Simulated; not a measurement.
The numbers below are computed, except where a source is named.
Q: Coulomb parameter of the 4f shell of the terbium ion Tb3+ in the model configuration [Xe] 4f7 6p1, as a second difference U = [E(n + 1) + E(n - 1) - 2 E(n)] / (1)^2 with all orbitals relaxed. "Bare": the charge of the atom changes with n. "Screened": the 6p shell takes up the change at fixed total charge, which measures U(4f,4f) + U(6p,6p) - 2 U(4f,6p). Level of theory: Dirac Kohn-Sham, PBE, spin-unpolarised, spherical densities, finite nucleus; open shells are shared between the two j in proportion to 2j + 1; Fermi nuclear charge, rms radius 5.06 fm (a radial shooting solver on a logarithmic mesh with Libxc functionals). Estimate both.

A: U(bare) = 20.244 eV, U(screened by 6p) = 9.770 eV.

Cost: 5 timed runs behind this took 0.15 to 0.18 s of wall time each (median 0.17 s), on one thread (processor not recorded).
